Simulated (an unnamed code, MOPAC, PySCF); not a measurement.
Quantity: isomer energy relative to the lowest isomer of its set, in kcal/mol, for 18 gas-phase cases. Each level is set beside frozen-core CCSD(T)/cc-pVTZ (unnamed code) at the same geometry; that level has limits of its own, so these are differences and not errors against nature. The cases were drawn at random from main-group species without core potentials whose T1 diagnostic is under 0.02 (0.04 for open shells) and whose DFT solution showed no instability where it was tested. HF, MP2 and DFT values come from PySCF or the unnamed code, semi-empirical ones (differences of heats of formation) from MOPAC.

```json
[
 {"case": "`C=C/C=C(\\[SiH3])Cl` (C–C–C–C torsion 180°) against `C=C/C(Cl)=C/[SiH3]` (C–C–C–Cl torsion 0°)", "reference level": "1.50", "PBE-D3(BJ)/def2-TZVP": "1.04"},
 {"case": "`B/C=C(/C)C#N` against `B/C(C#N)=C/C`", "reference level": "3.51", "PBE-D3(BJ)/def2-TZVP": "3.86"},
 {"case": "`C=C/C(Cl)=C\\[SiH3]` (C–C–C–Cl torsion 0°) against `C=C/C(Cl)=C/[SiH3]` (C–C–C–Cl torsion 0°)", "reference level": "1.07", "PBE-D3(BJ)/def2-TZVP": "0.95"},
 {"case": "`SC1C=C1` (H–S–C–C torsion 152°) against `C=CC=S` (C–C–C–S torsion 180°)", "reference level": "37.6", "PBE-D3(BJ)/def2-TZVP": "35.2"},
 {"case": "`C=C[C@@H]([SiH3])C#N` against `C/C=C(/[SiH3])C#N`", "reference level": "6.35", "PBE-D3(BJ)/def2-TZVP": "8.17"},
 {"case": "`C=C([SiH3])/C=C\\Cl` (Si–C–C–C torsion 129°) against `C=C/C(Cl)=C/[SiH3]` (C–C–C–Cl torsion 0°)", "reference level": "5.63", "PBE-D3(BJ)/def2-TZVP": "6.12"},
 {"case": "`B/C(C#N)=C\\C` against `B/C(C#N)=C/C`", "reference level": "2.70", "PBE-D3(BJ)/def2-TZVP": "2.78"},
 {"case": "`C=CCOC` (C–C–C–O torsion -130°, C–C–O–C torsion -177°) against `C=CCCO`", "reference level": "11.6", "PBE-D3(BJ)/def2-TZVP": "11.3"},
 {"case": "`SC1=CC1` (H–S–C–C torsion 180°) against `C=CC=S` (C–C–C–S torsion 180°)", "reference level": "34.9", "PBE-D3(BJ)/def2-TZVP": "30.3"},
 {"case": "`N#CC/C=C/[SiH3]` against `C/C=C(/[SiH3])C#N`", "reference level": "5.44", "PBE-D3(BJ)/def2-TZVP": "7.50"},
 {"case": "`F[Si](=[SiH2])[SiH3]` against `F[SiH2][SiH]=[SiH2]` (F–Si–Si–Si torsion 1°)", "reference level": "5.53", "PBE-D3(BJ)/def2-TZVP": "3.31"},
 {"case": "`B/C(C)=C\\C#N` against `B/C(C#N)=C/C`", "reference level": "5.62", "PBE-D3(BJ)/def2-TZVP": "5.92"},
 {"case": "`C=C([SiH3])C(=C)Cl` (Si–C–C–Cl torsion 45°) against `C=C/C(Cl)=C/[SiH3]` (C–C–C–Cl torsion 0°)", "reference level": "3.64", "PBE-D3(BJ)/def2-TZVP": "4.75"},
 {"case": "`[SiH3]/C=C/C=C\\Cl` (C–C–C–C torsion 180°) against `C=C/C(Cl)=C/[SiH3]` (C–C–C–Cl torsion 0°)", "reference level": "0.83", "PBE-D3(BJ)/def2-TZVP": "0.18"},
 {"case": "`C=C(Cl)/C=C\\[SiH3]` (Cl–C–C–C torsion 0°) against `C=C/C(Cl)=C/[SiH3]` (C–C–C–Cl torsion 0°)", "reference level": "3.26", "PBE-D3(BJ)/def2-TZVP": "2.98"},
 {"case": "`[SiH3]C/C=C\\Cl` (Si–C–C–C torsion 96°) against `C/C(Cl)=C/[SiH3]`", "reference level": "3.22", "PBE-D3(BJ)/def2-TZVP": "2.91"},
 {"case": "`C/C(Cl)=C\\[SiH3]` against `C/C(Cl)=C/[SiH3]`", "reference level": "0.79", "PBE-D3(BJ)/def2-TZVP": "0.58"},
 {"case": "`[C-]#[N+]C(C)=O` against `CC(=O)C#N`", "reference level": "13.4", "PBE-D3(BJ)/def2-TZVP": "13.9"}
]
```

```
level                       cases  mean signed difference  mean absolute difference  largest
--------------------------  -----  ----------------------  ------------------------  -------
B3LYP-D3(BJ)/def2-TZVP          5                   +0.66                      1.20    +1.56
CAM-B3LYP-D3(BJ)/def2-TZVP     11                   +0.06                      0.29    +0.80
M06-2X/def2-TZVP                4                   -3.08                      3.28    -6.63
PBE-D3(BJ)/def2-TZVP           18                   -0.27                      1.01    -4.51
TPSSh-D3(BJ)/def2-TZVP         11                   +0.07                      0.39    +0.98
frozen-core MP2/cc-pVTZ        18                   +0.21                      0.86    +3.27
B3LYP/3-21G                    18                   +1.77                      2.94    +17.8
B3LYP/6-311+G**                18                   +0.10                      0.83    +2.05
B3LYP/6-31G*                   18                   +0.12                      1.50    -6.22
B3LYP/LANL2DZ                  13                   +2.74                      3.26    +16.7
BP86/6-31G*                    18                   -0.01                      1.33    -5.45
M06-2X/6-31G*                  18                   -0.62                      1.06    -4.72
PBE/6-31G*                     18                   -0.13                      1.25    -5.00
SVWN5/6-31G*                   18                   -0.18                      1.55    -4.41
frozen-core MP2/6-31G*         18                   +0.42                      0.94    +4.27
HF/3-21G                       18                   +1.86                      3.55    +21.6
HF/6-31G*                      18                   -0.10                      1.91    -6.35
HF/STO-3G                      18                   -2.37                      3.39    -17.8
HF/cc-pVTZ                     18                   -0.38                      1.40    -7.21
AM1                            18                   -1.10                      2.65    +11.6
PM3                            18                   -2.74                      4.09    -20.8
PM6                            18                   -2.22                      3.43    -15.0
PM7                            18                   -0.86                      4.19    -13.1
```

PBE-D3(BJ)/def2-TZVP lies farthest off for `SC1=CC1` (H–S–C–C torsion 180°) against `C=CC=S` (C–C–C–S torsion 180°) (-4.51 kcal/mol); `SC1C=C1` (H–S–C–C torsion 152°) against `C=CC=S` (C–C–C–S torsion 180°) (-2.37 kcal/mol); `F[Si](=[SiH2])[SiH3]` against `F[SiH2][SiH]=[SiH2]` (F–Si–Si–Si torsion 1°) (-2.22 kcal/mol). It lies closest for `B/C(C#N)=C\C` against `B/C(C#N)=C/C` (+0.08 kcal/mol); `C=C/C(Cl)=C\[SiH3]` (C–C–C–Cl torsion 0°) against `C=C/C(Cl)=C/[SiH3]` (C–C–C–Cl torsion 0°) (-0.12 kcal/mol); `C/C(Cl)=C\[SiH3]` against `C/C(Cl)=C/[SiH3]` (-0.21 kcal/mol).
